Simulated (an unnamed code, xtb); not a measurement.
## CH3BOSn: which of two structures lies lower

Structure a: a singlet given by its coordinates. Structure b: a singlet given by its coordinates. Both are isolated molecules in the gas phase, relaxed with r2SCAN-D4/def2-SVP.

a (Å):

```xyz
7

C    -0.0944   -0.5646   -0.9002
B     0.6353    0.8215   -0.6937
O     0.9100    1.0424    0.6308
Sn    0.9871   -1.0109    0.9992
H     1.0617    1.5729   -1.5530
H    -1.1321   -0.4841   -0.5219
H    -0.0828   -1.1435   -1.8341
```

Close contacts (Å): C1–B2 1.58, C1–Sn4 2.23, B2–O3 1.37, B2–Sn4 2.52, O3–Sn4 2.09, C1–H6 1.11, C1–H7 1.10, B2–H5 1.22.

b (Å):

```xyz
7

C     0.8978    0.2019   -0.1826
B     2.3799   -0.0955   -0.1325
O     3.5454   -0.4082    0.0190
Sn    0.1435   -0.6421    1.7661
H     0.7163    1.2885   -0.2038
H     0.4098   -0.2932   -1.0354
H     0.8410    0.7448    2.6404
```

Close contacts (Å): C1–B2 1.51, C1–Sn4 2.25, B2–O3 1.22, C1–H5 1.10, C1–H6 1.10, Sn4–H7 1.78.

**Question.** Estimate E(b) − E(a) at the level CCSD(T)/def2-TZVP.

**Answer.** Calculated at CCSD(T)/def2-TZVP: E(b) − E(a) = +7.3 kcal/mol, so structure a lies lower.

Level by level:

| level | geometry | E(b) − E(a) (kcal/mol) | departure from the last row (kcal/mol) | job, with rough time for the two |
| --- | --- | --- | --- | --- |
| r2SCAN-D4/def2-SVP | r2SCAN-D4/def2-SVP | +4.5 | −2.8 | optimisation, 52 s |
| HF/def2-TZVP | r2SCAN-D4/def2-SVP | +1.1 | −6.1 | part of the CCSD(T) run |
| MP2/def2-TZVP | r2SCAN-D4/def2-SVP | +8.3 | +1.0 | part of the CCSD(T) run |
| CCSD(T)/def2-TZVP | r2SCAN-D4/def2-SVP | +7.3 |  | single point, 2 min |

The levels shown agree on the order. The largest departure from CCSD(T)/def2-TZVP is that of HF/def2-TZVP, 6.1 kcal/mol. Levels run at GFN2-xTB geometries aren't shown.

With harmonic frequencies from r2SCAN-D4/def2-SVP (ideal gas, rigid rotor, one conformer each, 298.15 K, 1 atm): the zero-point term adds −1.8 kcal/mol; ΔH is +6.1 and ΔG +4.1 kcal/mol.

The correlated steps freeze 7 core orbitals; the filled d shell of Sn is correlated, in a basis made for valence electrons. Atoms past krypton carry core potentials in the def2 sets and no spin–orbit term is included. Codes used: unnamed code; the last row on 2 threads of Arm Neoverse V1 on a shared host.
